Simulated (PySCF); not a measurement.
Homolysis of single bonds, series allyl-X. All species are isolated molecules in the gas phase. One relaxed conformer stands for each flexible species; it need not be the lowest. Strings in code marks are SMILES.

These are PBE0-D4/def2-TZVP run with PySCF 2.14.0 values and carry that method's errors. 

A: radical fragment (`[SeH]`)
B: radical fragment (`[GeH3]`)
C: radical fragment (`[CH2]N`)

Question: A design calls for the lowest highest occupied spin orbital in this set. Which member fits?

Answer: A (-6.98 eV); next is B (-6.29 eV).
